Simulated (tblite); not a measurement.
Species: C5H14BP.
Atom-mapped SMILES: `[BH3-:1][P@H+:2]([CH2:3][CH3:4])[CH:5]1[CH2:6][CH2:7]1` (hydrogens: H8, H9, H10 on B1; H11 on P2; H12, H13 on C3; H14, H15, H16 on C4; H17 on C5; H18, H19 on C6; H20, H21 on C7)

Cartesian coordinates in Å at the GFN2-xTB level; atoms count from 1:
```
atom  x, y, z in Å
B1    -0.3596    2.3900    0.3747
P2     0.2164    0.6056    0.7511
C3     1.7635    0.1011   -0.1110
C4     2.2300   -1.3196    0.1785
C5    -0.9357   -0.7682    0.4144
C6    -1.5229   -0.8344   -0.9691
C7    -2.3806   -0.4285    0.1792
H8    -0.6225    2.3757   -0.7916
H9    -1.3006    2.5986    1.0742
H10    0.5834    3.0733    0.6304
H11    0.5728    0.2669    2.0602
H12    1.5868    0.2406   -1.1820
H13    2.5277    0.8254    0.1864
H14    3.1925   -1.5030   -0.2958
H15    2.3408   -1.4772    1.2501
H16    1.5188   -2.0466   -0.2062
H17   -0.7178   -1.7045    0.9158
H18   -1.6717   -1.8061   -1.4172
H19   -1.2365   -0.0656   -1.6729
H20   -3.1307   -1.1180    0.5379
H21   -2.6631    0.6115    0.2472
```

Computed values, GFN2-xTB/tblite, gas phase, harmonic and unscaled. Against measured fundamentals such values can be off by several per cent, at times by over 20. Modes of hydrogen on boron and phosphorus can be 10 to 20 % off. One conformer, not necessarily the lowest.

Harmonic wavenumbers (cm⁻¹): 46.2, 72.4, 133.1, 144.2, 155.4, 188.8, 225.2, 269.4, 296.7, 345.4, 533.8, 648.1, 694.0, 711.1, 736.4, 767.9, 807.2, 828.2, 859.5, 874.3, 962.9, 992.1, 1004.5, 1017.4, 1032.0, 1067.6, 1072.4, 1074.7, 1086.1, 1092.1, 1152.4, 1203.4, 1209.8, 1211.9, 1218.5, 1261.4, 1325.8, 1407.4, 1424.8, 1437.6, 1473.7, 1494.6, 1501.3, 2249.6, 2396.9, 2432.4, 2444.4, 2937.7, 2950.7, 3013.3, 3021.0, 3025.7, 3042.1, 3074.3, 3080.4, 3084.1, 3103.1.

A = 2609, B = 1715, C = 1210 MHz; mass 116.093 u (most abundant isotopes); point group C1, symmetry number 1.

Problem. Zero-point energy?

Solution. ½Σν̃ = 38459 cm⁻¹ = 109.96 kcal/mol.

Problem. What is S at 200 K and 1 bar for an ideal gas of classical rigid rotors and harmonic oscillators?

Solution. Translation 38.21, rotation 27.29, vibration 19.51: S = 85.0 cal/(mol K).

Problem. And Cp and H(200 K) − H(0)?

Solution. Cp = 28.48 cal/(mol K), of which vibrations give 20.53 (their classical limit is 57 R = 113.3); H(200 K) − H(0) = 3.73 kcal/mol without the zero-point energy, 2.14 from vibrations.

Problem. Which modes carry the vibrational entropy at 200 K?

Solution. 46.2 cm⁻¹: 4.19; 72.4 cm⁻¹: 3.31; 133.1 cm⁻¹: 2.15; 144.2 cm⁻¹: 2.00; 155.4 cm⁻¹: 1.87; 188.8 cm⁻¹: 1.52 cal/(mol K); the other 51 give 4.47 together.

Problem. What must be added to the electronic energy to get the Gibbs energy at 200 K and 1 bar?

Solution. ZPE + [H(200 K) − H(0)] − T·S = 109.96 + 3.73 − 17.00 = 96.69 kcal/mol.

Hindered rotation and anharmonicity are outside this model. Other conformers, if any are populated, would add a mixing term that is left out. The structure is chiral; the term R ln 2 for an equal mix with its mirror image is left out.

Time and hardware: the GFN2-xTB harmonic vibrations run behind this (21 atoms in its input) took 0.63 s on one thread of Arm Neoverse V2. The host was shared with other jobs.
